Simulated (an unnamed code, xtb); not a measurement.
Species: ScO (charge 0, doublet). SMILES: [Sc]=[O]

Atoms: Sc1, O2. Bonds: Sc1-O2.

Optimised bond lengths (Å) and angles (degrees) at several levels: GFN-FF with xtb; HF/def2-TZVP with the unnamed code; r2SCAN/def2-TZVP with the unnamed code; B3LYP-D3(BJ)/def2-TZVP with the unnamed code; MP2/def2-TZVP with the unnamed code.

| coordinate | GFN-FF | HF/def2-TZVP | r2SCAN/def2-TZVP | B3LYP-D3(BJ)/def2-TZVP | MP2/def2-TZVP |
|---|---|---|---|---|---|
| Sc1-O2 | 1.581 | (withheld) | 1.660 | 1.661 | 1.687 |

**Question.** Fill in the missing entries.

**Answer.** 
- Sc1-O2, HF/def2-TZVP: 1.653
